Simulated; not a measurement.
Consider the ligand exchange at a Mo–N bond: `[NH]=[Mo](=[NH])([NH2])[NH2]` + CH₃OH → `C[O][Mo](=[NH])(=[NH])[NH2]` + NH₃.

Calculated with an electronic-structure code (gas phase, PBE0-D4/def2-TZVP geometries, no zero-point term in ΔE). CBS: MP2 limit from def2 TZ/QZ plus the TZ coupled-cluster correction, frozen cores. This one scheme is used for every species. Elements past krypton have def2 core potentials. For Mo outer-core shells are correlated without core-valence functions, which leaves a few kJ/mol of doubt a bond. Each species was taken in one conformer, which may not be the lowest.

```csv
level,ΔE (kJ/mol)
HF/def2-TZVPP,-34.6
HF/def2-QZVPP,-34.7
```

(1) What does CCSD(T)/CBS give? (An estimate is asked.)

Largest T1 diagnostic among the species: 0.022, so the coupled-cluster value is less sure than usual.

Results:

(1) The program gave: -38.4 kJ/mol. The listed levels differ from it by 3.8, 3.7 kJ/mol.

From PBE to PBE0 (25 % exact exchange), in def2-TZVPP and without D4, ΔE moves by +4.3 kJ/mol. In def2-TZVPP, CCSD(T) changes the Hartree–Fock value by −5.3 kJ/mol (the triples alone add −2.8 kJ/mol) and MP2 changes it by −6.6 kJ/mol.

CCSD(T)/CBS has its own doubt, a few kJ/mol and more with outer-core shells, so smaller differences from it don't rank the levels.

Wall times of runs on species here (4 to 13 atoms): PBE0-D4/def2-TZVPP single point (4 runs), 0.46 to 2.4 s each on 2 to 4 threads, plus one NVIDIA H100 GPU for one of the runs; CCSD(T)/def2-QZVPP single point (2 runs), 10 to 87 s each on 2 threads. They ran on AMD EPYC 7R13 or Intel Xeon Platinum 8488C (where recorded). Some hosts and some GPUs were shared, and the program was a development build.
